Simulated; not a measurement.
Consider the hydrogenolysis of a C–Cl bond: `CBC(Cl)Br` + H₂ → `CBCBr` + HCl.

Isolated molecules relaxed with PBE0-D4/def2-TZVP; ΔE leaves out vibrations. CCSD(T)/CBS adds triple-zeta CCSD(T) − MP2 to the extrapolated MP2 energy (def2 sets, frozen cores). This one scheme is used for every species. Functionals use def2-TZVPP. For Br outer-core shells are correlated without core-valence functions, which leaves a few kJ/mol of doubt a bond. Scalar relativity is left out up to krypton. Each species was taken in one conformer, which may not be the lowest. Close contacts that the SMILES don't draw, and that count in the energies: Br···B 2.46 Å in `CBC(Cl)Br`; Br···B 2.47 Å in `CBCBr`.

`CBC(Cl)Br`:

```xyz
10

C    -0.365   -1.324    0.108
B     0.511   -0.123   -0.342
C     0.305    1.330    0.200
Cl   -0.600    1.601    1.668
Br   -0.773    1.668   -1.444
H    -0.550   -2.036   -0.698
H    -1.310   -1.044    0.576
H     0.220   -1.868    0.864
H     1.447   -0.253   -1.079
H     1.115    2.049    0.147
```

H₂:

Cartesian coordinates in Å:
```
H -0.182 0.271 -0.182
H 0.182 -0.271 0.182
```

`CBCBr`:

Cartesian coordinates in Å:
```
C 0.349 0.495 1.231
B -0.062 -0.563 0.161
C -0.011 -0.255 -1.370
Br -1.928 0.216 -1.260
H -0.282 0.471 2.123
H 1.357 0.220 1.572
H 0.403 1.521 0.859
H -0.386 -1.671 0.482
H 0.502 0.639 -1.717
H 0.058 -1.071 -2.083
```

HCl:

Cartesian coordinates in Å:
```
Cl -0.519 0.089 -0.362
H 0.519 -0.089 0.362
```

```csv
level,ΔE (kcal/mol)
PBE0,-21.8
HF/def2-TZVPP,-28.4
```

(1) What does CCSD(T)/CBS give? (An estimate is asked.)

Largest T1 diagnostic among the species: 0.010.

## Answers

(1) The calculation gave: -20.9 kcal/mol. The listed levels differ from it by -0.9, -7.5 kcal/mol.

In def2-TZVPP, CCSD(T) changes the Hartree–Fock value by +6.6 kcal/mol (the triples alone add +1.8 kcal/mol) and MP2 changes it by +8.4 kcal/mol. From PBE to PBE0 (25 % exact exchange), in def2-TZVPP and without D4, ΔE moves by −2.4 kcal/mol. The D4 term adds +2.6 kcal/mol with B3LYP and +1.4 kcal/mol with PBE0; it sums over pairs of atoms, weighted by their polarisabilities, and B3LYP, whose exchange is more repulsive, gets the larger term.

B3LYP here is the variant with VWN-RPA as its local correlation; programs differ in this.

CCSD(T)/CBS has its own doubt, a few kJ/mol and more with outer-core shells, so smaller differences from it don't rank the levels.

Wall-clock times of runs on species here (2 to 10 atoms): PBE0-D4/def2-TZVP vibrational analysis (2 runs), 0.15 to 1.5 s each on 2 threads; PBE0-D4/def2-TZVPP single point (4 runs), 0.05 to 4.3 s each on 2 to 4 threads; PBE0-D4/def2-TZVP relaxation (4 runs), 0.15 to 50 s each on 2 to 4 threads; CCSD(T)/def2-TZVPP single point (4 runs), 0.1 s to 4.5 min each on 2 to 4 threads. The processor was Arm Neoverse V1 (where recorded). Some hosts were shared, so the times are rough. The program was a development build.
